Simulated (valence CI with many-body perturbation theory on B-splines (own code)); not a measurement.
# Forbidden lines of Sg⁵⁶⁺

Method: relativistic CI+MBPT: four valence electrons over a frozen Dirac-Fock core [Kr] 4d10, radial functions for each j: 8 s, 8 p, 9 d, 9 f, 6 g, 3 h, 2 i, with the one-electron correlation potential Σ1 (screened to all orders), the two-electron term Σ2, the three-electron term Σ3, Breit, model QED; selected single and double excitations, second order for the rest, scaled by the run's own slope (own B-spline code, finite nucleus).

The last digits are not significant, and no measured levels were compared; by estimate large intervals hold to a few tenths of a per cent, small ones and those within an open d or f shell to about a per cent. Core correlation moves these levels by up to 14000 cm⁻¹, and in measured spectra 5 to 20 % of such shifts remained as error; rates that hang on mixing are uncertain with them. Only levels of the ground parity were solved; by the run's estimate the other parity begins above the list, which can be wrong where configurations are misplaced. The start configuration was taken from a lighter ion of the sequence.

Lines 51 to 100 of 120 in falling wavelength, among levels below 784400 cm⁻¹, chosen from the decays that carry over 1 % of a level's rate. Wavelengths and rates use the calculated energies. S is in atomic units (e²a₀⁴ for E2 and M2, e²a₀⁶ for E3), for M1 in squared Bohr magnetons. Weak lines are less certain than strong ones. Lines between different terms over intervals too small for the method are left out, as are lines whose strength nearly cancels.

Levels are named by their leading jj configuration (3d3/2^4 stands for four electrons in 3d with j = 3/2), which in mixed levels can hold well under half, so a name can repeat and another be missing. Letters in brackets count levels of one name in rising energy.

```tsv
λ vac (Å)	Upper	Lower	Type	A (s⁻¹)	S (a.u.)
443.2	(4f5/2^2 4f7/2^2) J=7 [a]	(4f5/2^3 4f7/2) J=7	M1	1.45e+05	7.04e+00
435.1	(4f5/2^2 4f7/2^2) J=3 [a]	(4f5/2^3 4f7/2) J=2 [b]	M1	2.95e+04	6.30e-01
434.3	(4f5/2^3 4f7/2) J=3 [a]	(4f5/2^4) J=2	M1	1.21e+04	2.57e-01
429.8	(4f5/2^2 4f7/2^2) J=8 [a]	(4f5/2^3 4f7/2) J=8	M1	2.31e+05	1.16e+01
429.3	(4f5/2^2 4f7/2^2) J=7 [a]	(4f5/2^3 4f7/2) J=6 [a]	M1	2.28e+05	1.00e+01
428.3	(4f5/2^2 4f7/2^2) J=4 [b]	(4f5/2^3 4f7/2) J=5 [b]	M1	2.65e+04	6.94e-01
427.0	(4f5/2^3 4f7/2) J=2 [a]	(4f5/2^4) J=2	M1	1.70e+05	2.46e+00
421.0	(4f5/2^2 4f7/2^2) J=8 [a]	(4f5/2^3 4f7/2) J=7	M1	1.08e+05	5.07e+00
417.2	(4f5/2^2 4f7/2^2) J=2 [a]	(4f5/2^3 4f7/2) J=3 [b]	M1	1.22e+05	1.64e+00
415.7	(4f5/2^2 4f7/2^2) J=1 [a]	(4f5/2^3 4f7/2) J=2 [b]	M1	1.90e+05	1.52e+00
413.8	(4f5/2^3 4f7/2) J=3 [b]	(4f5/2^4) J=2	M1	3.78e+05	6.95e+00
413.1	(4f5/2^2 4f7/2^2) J=4 [a]	(4f5/2^3 4f7/2) J=3 [a]	M1	1.61e+05	3.79e+00
410.7	(4f5/2^2 4f7/2^2) J=2 [b]	(4f5/2^3 4f7/2) J=2 [b]	M1	2.95e+05	3.79e+00
410.7	(4f5/2^2 4f7/2^2) J=5 [b]	(4f5/2^3 4f7/2) J=5 [b]	M1	1.44e+05	4.06e+00
410.6	(4f5/2^2 4f7/2^2) J=3 [a]	(4f5/2^3 4f7/2) J=3 [b]	M1	1.82e+04	3.27e-01
410.1	(4f5/2^2 4f7/2^2) J=6 [b]	(4f5/2^3 4f7/2) J=5 [b]	M1	9.52e+04	3.16e+00
399.6	(4f5/2^2 4f7/2^2) J=4 [c]	(4f5/2^3 4f7/2) J=5 [b]	M1	8.89e+03	1.89e-01
398.4	(4f5/2^2 4f7/2^2) J=3 [a]	(4f5/2^3 4f7/2) J=2 [a]	M1	3.05e+05	5.00e+00
398.3	(4f5/2^2 4f7/2^2) J=2 [a]	(4f5/2^3 4f7/2) J=3 [a]	M1	1.07e+05	1.25e+00
393.3	(4f5/2^2 4f7/2^2) J=5 [a]	(4f5/2^3 4f7/2) J=6 [a]	M1	1.92e+04	4.78e-01
392.6	(4f5/2^2 4f7/2^2) J=6 [a]	(4f5/2^3 4f7/2) J=5 [a]	M1	6.52e+05	1.90e+01
392.2	(4f5/2^2 4f7/2^2) J=3 [a]	(4f5/2^3 4f7/2) J=3 [a]	M1	1.61e+05	2.52e+00
391.6	(4f5/2^3 4f7/2) J=2 [b]	(4f5/2^4) J=2	M1	6.14e+04	6.83e-01
390.8	(4f5/2^3 4f7/2) J=4 [a]	(4f5/2^4) J=4	M1	3.06e+05	6.09e+00
388.8	(4f5/2^2 4f7/2^2) J=2 [b]	(4f5/2^3 4f7/2) J=3 [b]	M1	4.40e+04	4.79e-01
377.8	(4f5/2^2 4f7/2^2) J=2 [b]	(4f5/2^3 4f7/2) J=2 [a]	M1	1.39e+05	1.39e+00
375.9	(4f5/2^2 4f7/2^2) J=2 [a]	(4f5/2^3 4f7/2) J=1 [a]	M1	3.48e+05	3.42e+00
375.8	(4f5/2^2 4f7/2^2) J=2 [c]	(4f5/2^3 4f7/2) J=2 [b]	M1	3.73e+04	3.67e-01
373.4	(4f5/2^2 4f7/2^2) J=9	(4f5/2^3 4f7/2) J=8	M1	2.46e+05	9.02e+00
373.0	(4f5/2^2 4f7/2^2) J=4 [b]	(4f5/2^3 4f7/2) J=3 [b]	M1	1.38e+05	2.40e+00
369.0	(4f5/2^2 4f7/2^2) J=4 [a]	(4f5/2^3 4f7/2) J=4 [a]	M1	4.19e+05	7.02e+00
366.0	(4f5/2^2 4f7/2^2) J=8 [b]	(4f5/2^3 4f7/2) J=8	M1	1.39e+03	4.30e-02
365.9	(4f5/2^2 4f7/2^2) J=5 [a]	(4f5/2^3 4f7/2) J=4 [a]	M1	3.40e+05	6.78e+00
362.8	(4f5/2^2 4f7/2^2) J=3 [b]	(4f5/2^3 4f7/2) J=2 [b]	M1	5.21e+04	6.45e-01
359.6	(4f5/2^2 4f7/2^2) J=8 [b]	(4f5/2^3 4f7/2) J=7	M1	1.18e+05	3.47e+00
357.8	(4f5/2^2 4f7/2^2) J=4 [b]	(4f5/2^3 4f7/2) J=3 [a]	M1	8.99e+04	1.37e+00
357.4	(4f5/2^2 4f7/2^2) J=2 [c]	(4f5/2^3 4f7/2) J=3 [b]	M1	1.06e+05	8.97e-01
356.3	(4f5/2^2 4f7/2^2) J=1 [a]	(4f5/2^3 4f7/2) J=1 [a]	M1	1.95e+05	9.78e-01
352.3	(4f5/2^2 4f7/2^2) J=3 [a]	(4f5/2^3 4f7/2) J=4 [a]	M1	2.24e+04	2.54e-01
351.2	(4f5/2^3 4f7/2) J=3 [a]	(4f5/2^4) J=4	M1	1.13e+05	1.27e+00
351.0	(4f5/2^2 4f7/2^2) J=4 [c]	(4f5/2^3 4f7/2) J=3 [b]	M1	4.14e+05	5.97e+00
348.1	(4f5/2^2 4f7/2^2) J=2 [c]	(4f5/2^3 4f7/2) J=2 [a]	M1	1.64e+05	1.28e+00
345.5	(4f5/2^2 4f7/2^2) J=3 [b]	(4f5/2^3 4f7/2) J=3 [b]	M1	4.44e+04	4.75e-01
343.4	(4f5/2^2 4f7/2^2) J=2 [c]	(4f5/2^3 4f7/2) J=3 [a]	M1	1.60e+05	1.20e+00
342.0	(4f5/2^2 4f7/2^2) J=6 [b]	(4f5/2^3 4f7/2) J=7	M1	6.36e+03	1.23e-01
337.6	(4f5/2^3 4f7/2) J=3 [b]	(4f5/2^4) J=4	M1	1.95e+04	1.95e-01
337.5	(4f5/2^2 4f7/2^2) J=4 [c]	(4f5/2^3 4f7/2) J=3 [a]	M1	2.90e+04	3.72e-01
336.8	(4f5/2^2 4f7/2^2) J=3 [b]	(4f5/2^3 4f7/2) J=2 [a]	M1	5.45e+04	5.41e-01
334.1	(4f5/2^2 4f7/2^2) J=5 [b]	(4f5/2^3 4f7/2) J=6 [a]	M1	9.38e+04	1.43e+00
333.7	(4f5/2^2 4f7/2^2) J=6 [b]	(4f5/2^3 4f7/2) J=6 [a]	M1	9.49e+04	1.70e+00
```

The run behind this needed 4.4 min (wall time) on one thread of Intel Xeon at 2.3 GHz. The host was shared, so the time is rough.
